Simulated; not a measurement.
The numbers below are computed, except where a source is named.
Species: Bi IV. Configuration: [Hg].

Level of theory: Dirac Kohn-Sham, LDA (Slater exchange, Perdew-Wang correlation), spin-unpolarised, spherical densities, finite nucleus; Fermi nuclear charge, rms radius 5.5211 fm (a radial shooting solver on a logarithmic mesh with Libxc functionals).

Energy parts (hartree):
total: -21561.6015
kinetic: 25176.9196
electron-nucleus: -54565.0271
Hartree: 8212.6000
exchange-correlation: -386.0940

Orbitals (lengths in bohr, moments of r in powers of bohr; r(max) is where P^2 peaks):
\begin{tabular}{lrrrrr}
orbital & occ. & eigenvalue (hartree) & r(max) & <1/r> & <r^4> \\ \hline
1s1/2 & 2 & -3322.494 & 0.009669 & 103.1 & 3.340e-07 \\
2s1/2 & 2 & -597.3929 & 0.05647 & 25.55 & 0.00004760 \\
2p1/2 & 2 & -574.4752 & 0.04119 & 25.53 & 0.00002793 \\
2p3/2 & 4 & -489.3280 & 0.04903 & 20.24 & 0.00004568 \\
3s1/2 & 2 & -144.9628 & 0.1589 & 9.366 & 0.001716 \\
3p1/2 & 2 & -134.5118 & 0.1478 & 9.285 & 0.001480 \\
3p3/2 & 4 & -115.4517 & 0.1637 & 7.899 & 0.002125 \\
3d3/2 & 4 & -98.14849 & 0.1268 & 7.802 & 0.001387 \\
3d5/2 & 6 & -94.10359 & 0.1312 & 7.496 & 0.001544 \\
4s1/2 & 2 & -34.03914 & 0.3566 & 3.986 & 0.03731 \\
4p1/2 & 2 & -29.48283 & 0.3537 & 3.880 & 0.03912 \\
4p3/2 & 4 & -24.77602 & 0.3858 & 3.397 & 0.05527 \\
4d3/2 & 4 & -17.32019 & 0.3763 & 3.204 & 0.06301 \\
4d5/2 & 6 & -16.44135 & 0.3860 & 3.096 & 0.06977 \\
5s1/2 & 2 & -6.81969 & 0.7710 & 1.673 & 0.8586 \\
4f5/2 & 6 & -6.75394 & 0.3393 & 2.767 & 0.1013 \\
4f7/2 & 8 & -6.55195 & 0.3438 & 2.726 & 0.1071 \\
5p1/2 & 2 & -5.23098 & 0.8058 & 1.553 & 1.142 \\
5p3/2 & 4 & -4.31496 & 0.8825 & 1.375 & 1.692 \\
5d3/2 & 4 & -2.08957 & 1.015 & 1.099 & 4.447 \\
5d5/2 & 6 & -1.97655 & 1.046 & 1.059 & 5.095 \\
6s1/2 & 2 & -1.48568 & 1.813 & 0.6419 & 29.32 \\
\end{tabular}

The highest occupied level is 6s1/2 at -40.428 eV. For comparison, the ionisation energy in NIST's Atomic Spectra Database is 45.4 eV (measured). In exact Kohn-Sham theory the highest level is minus the ionisation energy, but local and semilocal functionals leave it too shallow, through self-interaction and a potential that decays too fast; potentials with the right tail come closer. The electron density at the nucleus is 2.957e+06 e/bohr^3.

The run behind this took 0.15 s of wall time on one thread (processor not recorded).
